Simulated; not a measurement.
Reactions of C3H11BSi (`B[Si](C)(C)C`).

Computed with an electronic-structure code on PBE0-D4/def2-TZVP structures; ΔE is electronic, products minus reactants. CCSD(T)/CBS adds triple-zeta CCSD(T) − MP2 to the extrapolated MP2 energy (def2 sets, frozen cores). This one scheme is used for every species, atoms too. For atomizations the MP2-based limit and the directly extrapolated one differ by several kJ/mol either way, and by 10 to 25 for some Ge, Se and Sn compounds, so smaller differences from it don't rank the levels. Functionals use def2-TZVPP. B3LYP here is the variant with VWN-RPA as its local correlation; programs differ in this. No spin–orbit coupling; open shells (•) take unrestricted orbitals. Spin–orbit coupling would lower the free atoms: a little for B, C, Si. Bonds to Ge are less sure, by a few kJ/mol each and by 10 to 20 or more in all where they break to atoms, as the def2 sets lack core-valence functions. Scalar relativity is left out up to krypton. One conformer a species, not always the lowest.

```json
{"reaction": "`B[Si](C)(C)C` + `CNN` → `CN(C)N` + `B[SiH](C)C`", "CCSD(T)/CBS(def2) (kcal/mol)": "12.2"}
{"reaction": "`B[Si](C)(C)C` + `[CH3][GeH]([NH2])[F]` → `B[NH][GeH]([CH3])[F]` + trimethylsilane", "CCSD(T)/CBS(def2) (kcal/mol)": "?"}
{"reaction": "`B[Si](C)(C)C` + `CC(N)O` → `BNC(C)O` + trimethylsilane", "CCSD(T)/CBS(def2) (kcal/mol)": "-44.2"}
{"reaction": "`B[Si](C)(C)C` + NH₃ → `BN` + trimethylsilane", "CCSD(T)/CBS(def2) (kcal/mol)": "-41.8"}
{"reaction": "`B[Si](C)(C)C` → B• + 3 C• + 11 H• + Si•", "CCSD(T)/CBS(def2) (kcal/mol)": "1398.5"}
{"reaction": "`B[Si](C)(C)C` → `BC` + `C[Si]C`", "CCSD(T)/CBS(def2) (kcal/mol)": "?"}
{"reaction": "`B[Si](C)(C)C` + HCl → chlorotrimethylsilane + BH₃", "CCSD(T)/CBS(def2) (kcal/mol)": "-34.0"}
{"reaction": "`B[Si](C)(C)C` + NH₃ → `C[Si](C)(C)N` + BH₃", "CCSD(T)/CBS(def2) (kcal/mol)": "-18.7"}
{"reaction": "`B[Si](C)(C)C` + H₂ → `B[SiH](C)C` + CH₄", "CCSD(T)/CBS(def2) (kcal/mol)": "-6.5"}
{"reaction": "`B[Si](C)(C)C` + H–F → `B[Si](C)(C)F` + CH₄", "CCSD(T)/CBS(def2) (kcal/mol)": "?"}
```

**Question.** Fill in the missing values. (Estimate.)

**Answer.** Computed: `B[Si](C)(C)C` + `[CH3][GeH]([NH2])[F]` → `B[NH][GeH]([CH3])[F]` + trimethylsilane: -41.0 kcal/mol; `B[Si](C)(C)C` → `BC` + `C[Si]C`: +47.1 kcal/mol; `B[Si](C)(C)C` + H–F → `B[Si](C)(C)F` + CH₄: -35.7 kcal/mol.

Largest T1 diagnostic: 0.014, for B•.

Wall-clock times of runs on species here (2 to 16 atoms): PBE0-D4/def2-TZVPP single point (21 runs), 0.05 to 4.8 s each on 2 to 8 threads; PBE0-D4/def2-TZVP relaxation (21 runs), 0.15 s to 1.9 min each on 2 to 8 threads, plus one NVIDIA H100 GPU for one of the runs; CCSD(T)/def2-TZVPP single point (21 runs), 0.1 s to 22 min each on 2 to 8 threads, plus one NVIDIA H100 GPU for one of the runs; PBE0-D4/def2-TZVP vibrational analysis (17 runs), 0.15 s to 4.8 min each on 2 to 8 threads. They ran on various AMD EPYC, Arm Neoverse and Intel Xeon processors (where recorded). Some hosts and some GPUs were shared, and the program was a development build.
